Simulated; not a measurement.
`O[SiH2]O[SiH2]S` and `O[SiH2]OCF` differ in one atom or group.

PBE0-D4/def2-TZVP geometries, multiplicity 1. Each molecule was computed in one conformer, which needn't be the lowest.

```csv
property,`O[SiH2]O[SiH2]S`
HOMO energy (PBE/def2-TZVPP) / eV,-6.77
HOMO energy (ωB97M-V/def2-TZVPP) / eV,-10.22
size of the dipole moment (B3LYP/def2-TZVPP) / D,0.90
HOMO energy (PBE0/def2-TZVPP) / eV,-8.01
HOMO–LUMO gap (ωB97M-V/def2-TZVPP) / eV,12.00
HOMO–LUMO gap (PBE/def2-TZVPP) / eV,5.90
```

**Question.** Give the same properties after the change, and the shifts. (An estimate is asked.)

**Answer.** The calculation gave: 
```json
{"property": "HOMO energy (PBE/def2-TZVPP) / eV", "`O[SiH2]OCF`": "-7.26", "shift": "-0.49"}
{"property": "HOMO energy (ωB97M-V/def2-TZVPP) / eV", "`O[SiH2]OCF`": "-11.26", "shift": "-1.04"}
{"property": "size of the dipole moment (B3LYP/def2-TZVPP) / D", "`O[SiH2]OCF`": "2.47", "shift": "1.57"}
{"property": "HOMO energy (PBE0/def2-TZVPP) / eV", "`O[SiH2]OCF`": "-8.89", "shift": "-0.88"}
{"property": "HOMO–LUMO gap (ωB97M-V/def2-TZVPP) / eV", "`O[SiH2]OCF`": "13.12", "shift": "1.12"}
{"property": "HOMO–LUMO gap (PBE/def2-TZVPP) / eV", "`O[SiH2]OCF`": "6.69", "shift": "0.79"}
```

With PBE0 the HOMO falls by 0.88 eV and the LUMO rises by 0.26 eV, so the gap widens by about 1.14 eV. PBE moves the HOMO by -0.49 eV and ωB97M-V by -1.04 eV. Dipoles are sizes alone; their direction can turn.

B3LYP here is the variant with VWN-RPA as its local correlation; programs differ in this.

Positive LUMOs are unbound, so they and the gaps depend on the basis.

Wall-clock times of runs on species here (10 to 11 atoms): PBE0-D4/def2-TZVPP single point (2 runs), 3.4 to 3.9 s each; B97M-V/def2-TZVPP single point, 12 s; wB97M-V/def2-TZVPP single point (2 runs), 12 to 15 s each; PBE0-D4/def2-TZVP relaxation (2 runs), 44 s to 2.8 min each; PBE0-D4/def2-TZVP vibrational analysis, 5.7 min. They ran on 4 threads of Arm Neoverse N1 or Intel Xeon Platinum 8375C (where recorded). Some hosts were shared, and the program was a development build.
